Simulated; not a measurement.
Coupled-cluster diagnostics for cyclo-(H2SiNMe)2 (C2H10N2Si2).

Geometry of the singlet (r2SCAN-D4/def2-SVP):

Cartesian coordinates in Å:
```
Si -0.783 0.695 -0.718
H -1.619 1.837 -0.219
H -1.074 0.563 -2.183
N -0.891 -0.788 0.211
C -1.987 -1.666 0.549
Si 0.789 -0.709 0.697
H 1.644 -1.862 0.260
H 1.041 -0.523 2.165
N 0.911 0.741 -0.280
C 1.985 1.673 -0.538
H -1.618 -2.653 0.875
H -2.643 -1.848 -0.321
H -2.624 -1.272 1.365
H 2.922 1.153 -0.806
H 1.739 2.334 -1.385
H 2.207 2.325 0.329
```

Correlated methods freeze 14 core orbitals.

(1) Estimate the CCSD(T) correlation energy, the shares of MP2 and (T), T1 and the reference's ⟨S²⟩ for: charge 0, singlet, own geometry in def2-SVP; charge 1, doublet, vertical in def2-SVP; and the rough time on 2 threads of AMD EPYC 7R13 on a shared host and a share (18 GiB) of an NVIDIA H100 80GB HBM3.

## Answers

(1) 
```
                          state     basis  correlation (eV)  MP2 share (%)  (T) share (%)     T1  ⟨S²⟩ (pure)  wall time   remarks
charge 0, singlet, own geometry  def2-SVP           -24.615           89.2            2.9  0.011  0.00 (0.00)      7.5 s         –
    charge 1, doublet, vertical  def2-SVP           -23.924           87.2            3.1  0.056  0.76 (0.75)      7.5 s  large T1
```
Customary marks for T1 are 0.02 (closed shells), 0.045 (open shells) and about 0.05 (3d metals). T1 exceeds 0.02 in 1 of 2 rows and 0.045 in 1; the higher it lies, the less the single-reference result can be trusted.
